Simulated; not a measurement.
Consider the ligand exchange at the Si–C bond: `N#COC(F)[SiH3]` + `OC(O)=[Se]` → `OC(=[Se])O[SiH3]` + `N#COCF`.

Calculated with an electronic-structure code (gas phase, PBE0-D4/def2-TZVP geometries, no zero-point term in ΔE). CBS: MP2 limit from def2 TZ/QZ plus the TZ coupled-cluster correction, frozen cores. This one scheme is used for every species. Functionals use def2-TZVPP. B3LYP here is the variant with VWN-RPA as its local correlation; programs differ in this. For Se outer-core shells are correlated without core-valence functions, which leaves a few kJ/mol of doubt a bond. Scalar relativity is left out up to krypton. Each species was taken in one conformer, which may not be the lowest.

```csv
level,ΔE (kJ/mol),difference from CCSD(T)/CBS
PBE0-D4,-104.9,9.0
B3LYP-D4,-110.1,3.8
ωB97M-V,-108.5,5.4
B2PLYP,-112.3,1.6
PBE,-96.3,17.6
r2SCAN,-106.9,7.0
PBE0,-103.1,10.8
MP2/def2-QZVPP,-120.1,-6.2
SCS-MP2/def2-QZVPP,-119.7,-5.8
MP2/CBS(def2),-119.8,-5.9
CCSD(T)/CBS,-113.9,0
```

Largest T1 diagnostic among the species: 0.016.

The D4 term adds −3.6 kJ/mol with B3LYP and −1.8 kJ/mol with PBE0; it sums over pairs of atoms, weighted by their polarisabilities, and B3LYP, whose exchange is more repulsive, gets the larger term. From PBE to PBE0 (25 % exact exchange), in def2-TZVPP and without D4, ΔE moves by −6.8 kJ/mol.

CCSD(T)/CBS has its own doubt, a few kJ/mol and more with outer-core shells, so smaller differences from it don't rank the levels.

Wall-clock times of runs on species here (6 to 10 atoms): PBE0-D4/def2-TZVPP single point (4 runs), 1.8 to 3.4 s each on 2 to 4 threads; CCSD(T)/def2-TZVPP single point (4 runs), 11 s to 4 min each on 2 to 4 threads, plus one NVIDIA H100 GPU for one of the runs. They ran on various AMD EPYC and Arm Neoverse processors. The hosts and some GPUs were shared, and the program was a development build.
